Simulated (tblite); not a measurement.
Species: C2H3F3O2S.
Bonds: C1–S2, S2–O3 (double), S2–O4 (double), S2–C5, C5–F6, C5–F7, C5–F8. Hydrogens: H9, H10, H11 on C1.

Computed with GFN2-xTB (tblite), gas phase: nudged elastic band of 9 images (0 to 8), spring 0.2 eV/Å², climbing image at the end, force threshold 0.05 eV/Å. The top image wasn't refined or checked by frequencies; at this threshold it can lie a kcal/mol or more above the true saddle point of the method.

Path: rotation about C5–S2 (CF3 carbon, sulfonyl sulfur), followed by the dihedral F7–C5–S2–C1, from 59° to 180°. Start geometry (image 0):
```
atom  x, y, z in Å
C1     -1.307   -0.345   -0.578
S2     -0.102   -0.414    0.757
O3     -0.572    0.301    1.897
O4      0.399   -1.738    0.916
C5      1.303    0.614    0.012
F6      2.334    0.715    0.831
F7      0.851    1.834   -0.276
F8      1.703    0.050   -1.128
H9     -1.566    0.693   -0.743
H10    -2.176   -0.908   -0.259
H11    -0.862   -0.799   -1.454
```

The first guess turns that dihedral rigidly in even steps and adds one set of random displacements (0.04 Å standard deviation a coordinate) to every inner image. Energies of the images above image 0 (eV) in the early part of the optimisation:

```csv
iteration,1,2,3,4,5,6,7,8
0,0.867,0.881,0.916,0.962,1.004,1.033,1.048,0.000
10,0.028,0.050,0.072,0.080,0.072,0.051,0.030,0.000
```

Q: Where does the band end, and how far was the first guess from it?

A: Final energies, images 1 to 8: 0.009, 0.028, 0.047, 0.054, 0.046, 0.028, 0.009, 0.000 eV. The highest point drops from 1.05 eV (image 7) to 0.054 eV (image 4), by 0.99 eV. Image 4 moved by 0.05 Å rms, its dihedral from 126° to 119°. The end images are fixed. The true force on the top image ends at 0.049 eV/Å, and the largest on any image at 0.05 eV/Å; away from the top, the method drives only the force across the path to zero. The last saved iteration is 40.

What follows is the cost of the whole band run. Hardware: one thread of an Arm Neoverse V1, shared host. Cost: 2.3 s of wall time, 0.17 GiB resident at most.
